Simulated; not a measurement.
A set of 12 reactions (group exchange), with CCSD(T)/CBS values in kJ/mol:

| reaction | ΔE |
| --- | --- |
| `OCBF` + CH₄ → `CBCO` + H–F | 142.6 |
| `[CH3][GeH2][GeH3]` + `[GeH3][GeH2][GeH2][GeH3]` → `[GeH3][GeH2][GeH2][GeH2][GeH2][GeH3]` + CH₄ | -70.8 |
| `[SiH3][O][Ge][Cl]` + `O=C(O)O[SiH3]` → `O=C(O)O[SiH2][SiH3]` + `[OH][Ge][Cl]` | 97.0 |
| `[Br][Al]1[CH2][CH2]1` + `C=N` → `N=[CH][Al]1[CH2][CH2]1` + HBr | 172.9 |
| `[SiH3]Br` + `BO[SiH3]` → `[SiH3]BO[SiH3]` + HBr | 114.6 |
| `CCNCN` + `BO[SiH3]` → `CCBO[SiH3]` + `NCN` | -67.8 |
| `[CH3][GeH]([F])[Br]` + `CC(F)(F)Cl` → `[F][GeH]([Cl])[Br]` + `CC(C)(F)F` | -102.9 |
| `CC[Si](N)(O)F` + `CC(N)O` → `N[Si](N)(O)F` + `CCC(C)O` | -88.5 |
| `S[SiH](S)Cl` + `CC(C)=N` → `C[SiH](S)Cl` + `CC(=N)S` | 49.4 |
| `CC[Se]B(O)O` + `[CH3][GeH3]` → `[CH3][GeH2][B](O)O` + `CC[SeH]` | 75.4 |
| `O[SiH2][SiH2]O[SiH3]` + `C=[CH][GeH2][OH]` → `O[SiH2]/C=[CH]\[GeH2][OH]` + `[SiH3]O[SiH3]` | -21.0 |
| `CC(=N)O` + `C=C` → `C=CC(C)=N` + H₂O | 3.9 |

Isolated molecules relaxed with PBE0-D4/def2-TZVP; ΔE leaves out vibrations. CCSD(T)/CBS adds triple-zeta CCSD(T) − MP2 to the extrapolated MP2 energy (def2 sets, frozen cores). This one scheme is used for every species. DFT in def2-TZVPP. B3LYP here is the variant with VWN-RPA as its local correlation; programs differ in this. For Br, Ge, Se outer-core shells are correlated without core-valence functions, which leaves a few kJ/mol of doubt a bond. Scalar relativity is left out up to krypton. One conformer a species, not always the lowest.

**Question.** Give the mean, mean absolute and largest difference (level minus CCSD(T)/CBS, kJ/mol) for: r2SCAN-D4, PBE0-D4, B3LYP-D4, ωB97M-V, B2PLYP, r2SCAN, PBE0, B3LYP, HF/def2-TZVPP, MP2/def2-TZVPP, CCSD(T)/def2-TZVPP, MP2/def2-QZVPP, SCS-MP2/def2-QZVPP, CCSD/CBS(def2). (Best estimate.)

**Answer.** Computed: 
| level | mean | mean absolute | largest |
| --- | --- | --- | --- |
| r2SCAN-D4 | 0.9 | 5.3 | 14.6 |
| PBE0-D4 | -0.8 | 6.1 | -19.7 |
| B3LYP-D4 | 0.8 | 4.4 | 10.9 |
| ωB97M-V | 1.5 | 3.1 | 12.8 |
| B2PLYP | 2.9 | 4.1 | 12.0 |
| r2SCAN | 1.5 | 5.7 | 16.1 |
| PBE0 | 0.7 | 7.1 | -19.2 |
| B3LYP | 3.3 | 6.8 | 18.2 |
| HF/def2-TZVPP | 10.4 | 14.9 | 27.2 |
| MP2/def2-TZVPP | 1.2 | 3.8 | 9.1 |
| CCSD(T)/def2-TZVPP | 0.4 | 1.9 | -6.0 |
| MP2/def2-QZVPP | 1.0 | 4.1 | 9.8 |
| SCS-MP2/def2-QZVPP | 2.6 | 4.6 | 13.9 |
| CCSD/CBS(def2) | 1.1 | 2.0 | 3.8 |

The largest T1 diagnostic in the set is 0.015, for `O=C(O)O[SiH2][SiH3]` (customary mark 0.02).

CCSD(T)/CBS is a level of theory with its own doubt, and the functionals carry their triple-zeta basis error, so these figures describe this set and don't rank the functionals.

Wall times of runs on species here (2 to 20 atoms): PBE0-D4/def2-TZVPP single point (45 runs), 0.15 to 18 s each on 2 to 11 threads, plus one NVIDIA H100 GPU for 6 of the runs; CCSD(T)/def2-QZVPP single point (9 runs), 0.75 to 89 s each on 2 to 4 threads, plus one NVIDIA H100 GPU for 3 of the runs; MP2/def2-QZVPP single point (36 runs), 3.3 to 62 s each on 2 to 11 threads, plus one NVIDIA H100 GPU for 6 of the runs; PBE0-D4/def2-TZVP vibrational analysis (36 runs), 0.8 s to 4.8 min each on 2 to 4 threads, plus one NVIDIA H100 GPU for one of the runs. They ran on various AMD EPYC, Arm Neoverse and Intel Xeon processors (where recorded). Some hosts and some GPUs were shared, so the times are rough. The program was a development build.
